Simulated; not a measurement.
Problem. Coulomb parameter of the 4f shell of neutral gadolinium in the model configuration [Xe] 4f5.5 5d1 6s2 6p1.5, as a second difference U = [E(n + 0.5) + E(n - 0.5) - 2 E(n)] / (0.5)^2 with all orbitals relaxed. "Bare": the charge of the atom changes with n. "Screened": the 6p shell takes up the change at fixed total charge, which measures U(4f,4f) + U(6p,6p) - 2 U(4f,6p). All-electron calculation, scalar-relativistic Kohn-Sham, PBE, spin-unpolarised, spherical densities, finite nucleus; Fermi nuclear charge, rms radius 5.1569 fm. Program: a radial shooting solver on a logarithmic mesh with Libxc functionals. Estimate both.

Solution. U(bare) = 16.414 eV, U(screened by 6p) = 10.406 eV, against the Slater integral F0(4f,4f) = 31.794 eV with frozen orbitals. The step up makes a negative ion, whose loosely bound charge lowers the bare value.

Time and hardware: 5 timed runs behind this took 0.11 to 0.12 s of wall time each (median 0.12 s), on one thread (processor not recorded).
